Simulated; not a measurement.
Starting geometry of a relaxation: C2H5ClSi2 (intended: SMILES [SiH3][SiH2]C#CCl), torsions set: H6-Si1-Si2-C3 = 0 deg.

```xyz
10

Si    -1.5879    -0.5863     0.5497
Si     0.6369    -0.6581     0.3777
C      1.2043     0.7483    -0.6194
C      1.5792     1.6826    -1.2816
Cl     2.1160     3.0223    -2.2311
H     -2.0956     0.5832    -0.1827
H     -2.1607    -1.8123    -0.0255
H     -1.9660    -0.4831     1.9668
H      1.0384    -1.9143    -0.2724
H      1.2353    -0.5822     1.7185
```
Charge 0, spin multiplicity 1.

The numbers are results of PBE/def2-TZVP, restricted, not measurements.

After 7 energy evaluations the energy has fallen by 6.66 kcal/mol and the intended bonds are there. The end point (Cs): first-order saddle, 100i cm⁻¹. The set torsions now read 0°. The lowest imaginary mode moves mainly H8, H7, H6. The symmetry of the start probably held the run here.
Followed downhill from there, the structure relaxes by a further 1.04 kcal/mol and now the bonds are those of the previous point (now against before: another conformation, C–Si–Si–H torsions 60/180° against 0/120°). The end point (Cs): minimum. The set torsions now read -60°.

Final geometry:
Bond lengths (Å): Si1–Si2 2.352, Si1–H6 1.496, Si1–H7 1.496, Si1–H8 1.498, Si2–C3 1.823, Si2–H9 1.497, Si2–H10 1.497, C3–C4 1.223, C4–Cl5 1.631; angles (°): Si2–Si1–H6 110.2, Si2–Si1–H7 110.2, Si2–Si1–H8 109.8, H6–Si1–H7 109.0, H6–Si1–H8 108.8, H7–Si1–H8 108.8, Si1–Si2–C3 109.7, Si1–Si2–H9 110.3, Si1–Si2–H10 110.3, C3–Si2–H9 109.1, C3–Si2–H10 109.1, H9–Si2–H10 108.3, Si2–C3–C4 177.7, C3–C4–Cl5 179.6.

Bonds are judged by distance (1.2 times the sum of covalent radii, 1.32 for bridging hydrogen, 1.5 where pieces are held stiffly; atoms across a flat four-ring of two O, N, S or halogen bridges, and doubly bridged s-block atoms, are not joined).
